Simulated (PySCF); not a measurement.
Cartesian coordinates in Å; atom numbers follow the order of the lines, from 1:
```xyz
19

Al    0.010   -0.148   -2.265
C     0.019    0.007   -0.232
N    -0.220    1.090    0.533
C    -0.483    2.420    0.012
C    -0.185    0.761    1.867
C     0.088   -0.572    1.931
N     0.211   -1.008    0.634
C     0.494   -2.373    0.228
H    -1.539    2.685    0.163
H     0.155    3.151    0.526
H    -0.249    2.417   -1.061
H    -0.344    1.492    2.655
H     0.210   -1.233    2.785
H     0.918   -2.346   -0.785
H     1.223   -2.816    0.919
H    -0.428   -2.972    0.231
F     1.266   -1.237   -2.566
F     0.284    1.430   -2.800
F    -1.493   -0.754   -2.690
```

Geometry: PBE0-D3(BJ)/def2-SVP; GIAO shifts from PySCF 2.14.0 with density-fitted response routines, gas phase, non-relativistic, averaged over equivalent atoms.

At B3LYP/pcSseg-1 (pcSseg-2 on Al) (253 basis functions):
```json
{"atoms": "Al1", "δ (ppm)": "69.6"}
{"atoms": "C2", "δ (ppm)": "176.6"}
{"atoms": "C5/C6", "δ (ppm)": "127.7"}
{"atoms": "C4/C8", "δ (ppm)": "37.3"}
{"atoms": "N3/N7", "δ (ppm)": "217.9"}
{"atoms": "H12/H13", "δ (ppm)": "6.79"}
{"atoms": "H9/H10/H11/H14/H15/H16", "δ (ppm)": "4.18"}
{"atoms": "F17/F18/F19", "δ (ppm)": "-185.5"}
```

Chemical shifts δ = σref − σ; [Al(H2O)6]3+ for 27Al (571.15 ppm); 13C (179.24 ppm), 1H (31.38 ppm) vs TMS; 15N (263.54 ppm) vs NH3; 19F (171.94 ppm) vs CFCl3, all at this level.

Q: Predict the values at PBE/pcSseg-1 (pcSseg-2 on Al) on the same geometry.

A: 
```csv
atoms,δ at PBE/pcSseg-1 (pcSseg-2 on Al),change
Al1,69.0,-0.6
C2,168.3,-8.3
C5/C6,124.5,-3.2
C4/C8,37.7,+0.4
N3/N7,216.1,-1.8
H12/H13,6.71,-0.08
H9/H10/H11/H14/H15/H16,4.18,+0.00
F17/F18/F19,-199.2,-13.7
```

Scale: [Al(H2O)6]3+ for 27Al (σref 560.82); 13C (σref 180.03), 1H (σref 31.20) against TMS; 15N (σref 265.06) vs NH3; CFCl3 for 19F (σref 144.73) (reference shieldings calculated alike).

The largest change is at F17/F18/F19 (fluorine bonded to Al). Cost: 253 basis functions. The order of the carbon signals is the same at both levels.

The averaged H atoms aren't alike in the static structure (σ from 25 to 28 ppm); the average presumes fast exchange among these sites. Unscaled 19F shifts against computed CFCl3 carry errors that often reach 10 to 50 ppm. Experimental scales use liquid or dissolved standards, which lie at an offset from isolated NH3 (liquid NH3: subtract about 20 ppm). Unscaled 15N shifts of sp2 nitrogen come out 20 to 40 ppm too high even then.

Wall-clock times with 19 atoms in the input: B3LYP/pcSseg-1 Al:pcSseg-2 NMR shielding, 34 s; PBE/pcSseg-1 Al:pcSseg-2 NMR shielding, 39 s. They ran on 2 threads of Intel Xeon 6975P-C. This isn't a like-for-like benchmark. The hosts were shared with other jobs.
